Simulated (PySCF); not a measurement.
These compounds are isomers of formula C$_{5}$H$_{6}$F$_{3}$P.

A. `C(P(C#CC)C)(F)(F)F`
B. `C(P(C=C)C)(F)=C(F)F`
C. SMILES P1(C)C(C)=C1C(F)(F)F
D. `InChI=1S/C5H6F3P/c1-4(2)9-3-5(6,7)8/h3H,1H2,2H3`

Spectrum 1. 1H NMR (500 MHz, computed): δ 2.74 (m, 3H), 0.89 (m, 3H). 13C{1H} NMR (computed): δ 156.4 (C), 134.7 (C), 127.2 (C), 26.0 (CH3), 16.5 (CH3).

Spectrum 2. 1H NMR (500 MHz, computed): δ 6.78 (m, 1H), 6.18 (m, 1H), 5.71 (m, 1H), 1.53 (m, 3H). 13C{1H} NMR (computed): δ 169.7 (C), 148.7 (CH), 138.2 (C), 130.3 (CH2), 9.3 (CH3).

Spectrum 3. 1H NMR (500 MHz, computed): δ 8.61 (m, 1H), 6.05 (m, 1H), 5.53 (m, 1H), 2.23 (m, 3H). 13C{1H} NMR (computed): δ 183.1 (CH), 158.9 (C), 131.0 (C), 130.7 (CH2), 26.0 (CH3).

Spectrum 4. 1H NMR (500 MHz, computed): δ 2.21 (s, 3H), 1.62 (m, 3H). 13C{1H} NMR (computed): δ 141.4 (C), 114.3 (C), 78.7 (C), 12.9 (CH3), 6.1 (CH3).

No solvent, fast rotation and ring inversion assumed for equivalent nuclei, one computed conformer, relativity neglected. σ from GIAO-PBE0/pcSseg-1; GFN2-xTB geometry; PySCF 2.14.

Shifts are taken against calculated references (same method and geometry level): TMS for 1H (σref 31.72) and 13C (σref 186.93). Splittings of carbon signals by F and P are missing where no couplings were computed. Where no couplings were computed, multiplicities follow the n + 1 count of equivalent neighbours, and m marks all less simple cases (inequivalent or close neighbours, rings, F or P nearby). Shifts are as computed. Against solution values, carbons near 30 ppm lie about +3 ppm off and those near 130 ppm about +5 ppm. Of 1211 compounds with measured shifts, 218 miss one by over three times the rms of a fit or turn the order of signals round; such compounds aren't used in these exercises.

**Question.** Which spectrum belongs to which compound?

**Answer.** 1–C, 2–B, 3–D, 4–A.

- Spectrum 1 (C): 5 13C signals; δC 156.4 is a fully substituted alkene carbon; δC 134.7 is a CF3 carbon.
- Spectrum 2 (B): 5 13C signals; δC 148.7 is an alkene CH; δC 138.2 is a fully substituted alkene carbon.
- Spectrum 3 (D): 5 13C signals; δC 158.9 is a fully substituted alkene carbon; δC 131.0 is a CF3 carbon.
- Spectrum 4 (A): 5 13C signals; δC 141.4 is a CF3 carbon; δC 78.7 is an alkyne carbon.

Timing: 4 timed runs behind this (PBE0/pcSseg-1 NMR shielding; inputs of 15 atoms) took 30 to 84 s of wall time each, on one thread of Arm Neoverse V1 (where recorded). Some hosts were shared, so the times are rough.
